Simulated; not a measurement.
All-electron atom: Sg II in [Rn] 5f14 6d3 7s2. Calculated with a radial shooting solver on a logarithmic mesh with Libxc functionals: Dirac Kohn-Sham, PBE, spin-unpolarised, spherical densities, point nucleus; open shells fill j = l - 1/2 first.

Normalised radial functions P(r) = r R(r) (large component), r in bohr:

```
   r/bohr * 6s1/2, o 5f5/2 (the largest magnitude, 1.19, reaches the edge; | marks zero, & curves that meet)
0.0006463                             o *
0.0007584                             o *
0.0008829                             o  *
 0.001036                             o  *
 0.001206                             o  *
 0.001416                             o  *
 0.001648                             o  *
 0.001934                             o   *
 0.002251                             o   *
 0.002642                             o   *
 0.003076                             o   *
 0.003609                             o   *
 0.004235                             o   *
 0.004931                             o   *
 0.005786                             o  *
 0.006736                             o  *
 0.007905                             o *
 0.009203                             o*
   0.0108                             &
  0.01257                            *o
  0.01475                           * o
  0.01718                          *  o
  0.02016                         *   o
  0.02346                        *    o
  0.02754                       *     o
  0.03231                        *    o
  0.03762                         *   |o
  0.04415                           * |o
  0.05139                             |*o
  0.06031                             |  o*
  0.07021                             |   o *
  0.08239                             |     o *
  0.09592                             |      *o
   0.1126                             |   *     o
    0.131                            *|           o
   0.1538                       *     |             o
   0.1805                   *         |              o
   0.2101                   *         |             o
   0.2465                       *     |          o
    0.287                             |*    o
   0.3368                            o|         *
   0.3921                    o        |              *
   0.4601            o                |             *
   0.5357      o                      |      *
   0.6286   o                    *    |
   0.7318  o          *               |
   0.8588    o*                       |
   0.9997  *     o                    |
    1.173     *      o                |
    1.377          *      o           |
    1.603                *    o       |
    1.881                      * o    |
     2.19                         *o  |
     2.57                           o*|
    2.991                            &|
     3.51                             &
    4.087                             &
    4.796                             &
    5.583                             &
    6.552                             &
    7.627                             &
    8.951                             &
```

6s1/2: eigenvalue -98.880 eV, 5 radial nodes at r = 0.0115, 0.0496, 0.129, 0.280, 0.590 bohr, <r> = 1.08 bohr, 90 % of the charge inside 1.53 bohr. 5f5/2: eigenvalue -39.573 eV, 1 radial node at r = 0.329 bohr, <r> = 0.853 bohr, 90 % of the charge inside 1.32 bohr.

The calculation behind this took 0.31 s of wall time on one thread (processor not recorded).
